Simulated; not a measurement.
Consider the ligand exchange at the Si–F bond: `C[SiH](F)S` + H₂Se → `C[SiH](S)[SeH]` + H–F.

Computed with an electronic-structure code on PBE0-D4/def2-TZVP structures; ΔE is electronic, products minus reactants. CCSD(T)/CBS is the MP2 limit (def2-TZVPP, def2-QZVPP) plus CCSD(T) − MP2 in def2-TZVPP, frozen cores. This one scheme is used for every species. Functionals use def2-TZVPP. For Se outer-core shells are correlated without core-valence functions, which leaves a few kJ/mol of doubt a bond. Scalar relativity is left out up to krypton. One conformer a species, not always the lowest.

`C[SiH](F)S`:

```xyz
9

C     1.025   -0.022   -0.545
Si   -0.792   -0.065   -0.193
F    -1.253   -1.599   -0.225
S    -1.287    0.830    1.669
H     1.382    1.010   -0.581
H     1.584   -0.553    0.229
H     1.236   -0.499   -1.505
H    -1.609    0.663   -1.191
H    -0.287    0.234    2.342
```

H₂Se:

```xyz
3

Se    0.148   -0.274   -0.609
H    -1.091   -0.061    0.146
H     0.942    0.335    0.463
```

`C[SiH](S)[SeH]`:

```xyz
10

C     0.203   -0.359    1.217
Si   -0.445    0.464   -0.322
S    -0.770   -0.974   -1.873
Se    0.963    2.036   -1.172
H     0.382    0.390    1.992
H     1.139   -0.881    1.010
H    -0.521   -1.085    1.597
H    -1.678    1.237   -0.023
H    -1.319   -1.890   -1.055
H     2.045    1.062   -1.372
```

H–F:

Cartesian coordinates in Å:
```
F 0.399 -0.210 -0.092
H -0.399 0.210 0.092
```

```
       level  ΔE (kcal/mol)
     PBE0-D4           16.3
HF/CBS(def2)           25.4
```

Problem. What does CCSD(T)/CBS give? (Best estimate.)

Solution. Computed: +17.5 kcal/mol. The listed levels differ from it by -1.2, 7.9 kcal/mol.

Largest T1 diagnostic among the species: 0.011.

In def2-TZVPP, CCSD(T) changes the Hartree–Fock value by −5.8 kcal/mol (the triples alone add −1.0 kcal/mol) and MP2 changes it by −7.8 kcal/mol. The D4 term adds −2.8 kcal/mol with B3LYP and −1.5 kcal/mol with PBE0; it sums over pairs of atoms, weighted by their polarisabilities, and B3LYP, whose exchange is more repulsive, gets the larger term.

B3LYP here is the variant with VWN-RPA as its local correlation; programs differ in this.

CCSD(T)/CBS has its own doubt, a few kJ/mol and more with outer-core shells, so smaller differences from it don't rank the levels.

Wall-clock times of runs on species here (2 to 10 atoms): PBE0-D4/def2-TZVPP single point (4 runs), 0.15 to 4.2 s each on 2 to 4 threads; CCSD(T)/def2-QZVPP single point (2 runs), 0.75 to 7.5 s each on 2 threads; PBE0-D4/def2-TZVP vibrational analysis (3 runs), 1.2 to 81 s each on 2 threads; PBE0-D4/def2-TZVP relaxation (4 runs), 0.76 to 40 s each on 2 to 4 threads; CCSD(T)/def2-TZVPP single point (4 runs), 0.25 s to 3 min each on 2 to 4 threads; MP2/def2-QZVPP single point (2 runs), 16 to 27 s each on 2 to 4 threads. They ran on AMD EPYC 7R13 or Arm Neoverse V1 (where recorded). Some hosts were shared with other jobs. The program was a development build.
